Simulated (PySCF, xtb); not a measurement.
C₂H₅AlO₂, SMILES C=[CH][Al]([OH])[OH].

GFN2-xTB (xtb) at its own geometry gives an orbital gap of 4.47 eV and a dipole moment of 0.23 D.

Geometry: B3LYP-D3(BJ)/def2-SVP. The structure was generated by enumeration; whether it is a known compound was not checked. One conformer was computed; it need not be the lowest.

Question: What does r2SCAN/def2-TZVP run with PySCF give? (An estimate is asked for; the answer gives what the named calculation found.)

Answer: gap 5.53 eV (levels -6.93 and -1.40 eV), dipole 1.74 D.
